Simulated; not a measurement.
Reactions of `[I][Al]1[CH2][CH2]1`.

Isolated molecules relaxed with PBE0-D4/def2-TZVP; ΔE leaves out vibrations. CCSD(T)/CBS is the MP2 limit (def2-TZVPP, def2-QZVPP) plus CCSD(T) − MP2 in def2-TZVPP, frozen cores. This one scheme is used for every species. DFT in def2-TZVPP. def2 core potentials past Kr. For Br, I, In, Sn outer-core shells are correlated without core-valence functions, which leaves a few kJ/mol of doubt a bond. Scalar relativity is left out up to krypton. Each species was taken in one conformer, which may not be the lowest.

| reaction | PBE0-D4 (kJ/mol) | revPBE-D4 (kJ/mol) |
| --- | --- | --- |
| `[I][Al]1[CH2][CH2]1` + `N=C[SiH2]F` → `N=[CH][Al]1[CH2][CH2]1` + `F[SiH2]I` | 70 | 66 |
| `[I][Al]1[CH2][CH2]1` + `[Cl][In]([Cl])[Br]` → `[Br][Al]1[CH2][CH2]1` + `[Cl][In]([Cl])[I]` | -19 | -19 |
| `[I][Al]1[CH2][CH2]1` + `[CH3][Al]([Cl])[I]` → `[Cl][Al]1[CH2][CH2]1` + `[CH3][Al]([I])[I]` | 5 | 5 |
| `[I][Al]1[CH2][CH2]1` + H₂ → `[CH2]1[CH2][AlH]1` + HI | 132 | 130 |
| `[I][Al]1[CH2][CH2]1` + H₂O → `[OH][Al]1[CH2][CH2]1` + HI | 35 | 30 |
| `[I][Al]1[CH2][CH2]1` + `[F][SnH]([F])[I]` → `[CH2]1[CH2][AlH]1` + `[F][Sn]([F])([I])[I]` | 48 | 40 |
| `[I][Al]1[CH2][CH2]1` + `[NH2][InH][Cl]` → `[NH2][Al]1[CH2][CH2]1` + `[Cl][InH][I]` | -64 | -59 |
| `[I][Al]1[CH2][CH2]1` + `C[Si](C)(F)F` → `[CH3][Al]1[CH2][CH2]1` + `C[Si](F)(F)I` | 75 | 69 |

**Question.** Give the CCSD(T)/CBS values in the same order. (Best estimate.)

**Answer.** The program gave: 73, -20, 5, 137, 32, 45, -61, 79 kJ/mol.

Largest T1 diagnostic: 0.014, for `[NH2][InH][Cl]`.

Wall times of runs on species here (2 to 11 atoms): revPBE-D4/def2-TZVPP single point (23 runs), 0.1 to 3.1 s each; PBE-D4/def2-TZVPP single point (23 runs), 0.1 to 4.4 s each; PBE0-D4/def2-TZVP relaxation (23 runs), 0.15 to 38 s each; PBE0-D4/def2-TZVP vibrational analysis (23 runs), 0.15 s to 3.5 min each. They ran on 2 to 4 threads of various AMD EPYC, Arm Neoverse and Intel Xeon processors (where recorded). Some hosts were shared with other jobs. The program was a development build.
